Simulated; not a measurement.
Ba2+, 54 electrons, occupied as [Kr] 4d10 5s1.5 5p6 6s0.5 (fractional occupations, a model configuration).

Method: scalar-relativistic Kohn-Sham, PW91, spin-unpolarised, spherical densities, point nucleus; computed with a radial shooting solver on a logarithmic mesh with Libxc functionals.

Energy parts (Ry):
part                       energy
total                 -16270.8758
kinetic                17177.1905
electron-nucleus      -39306.9613
Hartree                 6255.0718
exchange-correlation    -396.1768

Orbitals (lengths in bohr, moments of r in powers of bohr; <r^-3> diverges for s and p1/2; r(max) is where P^2 peaks; r(90%) holds 90 % of the orbital's charge):
| orbital | occ. | eigenvalue (Ry) | <r^-3> | r(90%) | r(max) |
|---|---|---|---|---|---|
| 1s | 2 | -2740.073 | - | 0.0461 | 0.01642 |
| 2s | 2 | -434.0971 | - | 0.170 | 0.09287 |
| 2p | 6 | -389.3989 | 7028 | 0.157 | 0.07462 |
| 3s | 2 | -92.55924 | - | 0.429 | 0.2663 |
| 3p | 6 | -78.23085 | 1382 | 0.435 | 0.2606 |
| 3d | 10 | -57.41634 | 190.0 | 0.417 | 0.2151 |
| 4s | 2 | -19.09663 | - | 0.968 | 0.6249 |
| 4p | 6 | -14.47316 | 289.3 | 1.04 | 0.6535 |
| 4d | 10 | -7.75874 | 32.00 | 1.20 | 0.6949 |
| 5s | 1.5 | -3.57269 | - | 2.32 | 1.463 |
| 5p | 6 | -2.44157 | 41.53 | 2.71 | 1.652 |
| 5d | 0 | -1.06342 | 2.629 | 4.06 | 2.240 |
| 6s | 0.5 | -0.98466 | - | 5.53 | 3.537 |
| 6p | 0 | -0.73487 | 6.585 | 6.64 | 4.259 |

The highest occupied level is 6s at -13.397 eV. The configuration is held as typed, so some empty levels lie below it. The density falls to 0.001 e/bohr^3 at r = 4.13 bohr.

The run behind this took 0.13 s (wall time) on one thread (processor not recorded).
